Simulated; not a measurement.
C₂H₆BN, relaxed with RKS PBE-D4/def2-SVP in the Gaussian-basis code of the program from a rough embedded geometry. The force threshold is 0.03 eV/Å; the program also tests the step.

Total charge 0; spin multiplicity 1. The bonds changed during the relaxation, so this is another structure than the one it started from.

Start:

```xyz
10

N     0.587   -1.287    0.144
C     0.395    0.154    0.263
B    -0.187    0.761   -1.089
C    -1.003    0.497    0.186
H     0.618   -1.623    1.177
H     1.606   -1.440   -0.154
H     1.117    0.768    0.806
H    -0.071    1.053   -2.280
H    -1.286    1.438    0.765
H    -1.777   -0.321    0.182
```

Task: How much energy does the relaxation release, and in how many steps? (Best estimate.)

Result: the program gave: 108.28 kJ/mol, in 16 steps, 2 of them rejected.

Task: Which bonds change most? (Best estimate.)

Result: the program gave: N1–B3 from 2.514 to 1.611 Å; C2–C4 from 1.441 to 1.507 Å; B3–C4 from 1.536 to 1.590 Å; C2–B3 from 1.592 to 1.541 Å.

Task: Give the relaxed structure. (Best estimate.)

Result: The calculation gave: 
```xyz
10

N     0.662   -0.927   -0.085
C     0.454    0.422    0.500
B    -0.066    0.228   -0.939
C    -1.035    0.521    0.288
H     0.162   -1.734    0.336
H     1.629   -1.167   -0.334
H     1.169    0.864    1.208
H     0.168    0.489   -2.094
H    -1.444    1.544    0.360
H    -1.700   -0.240    0.760
```
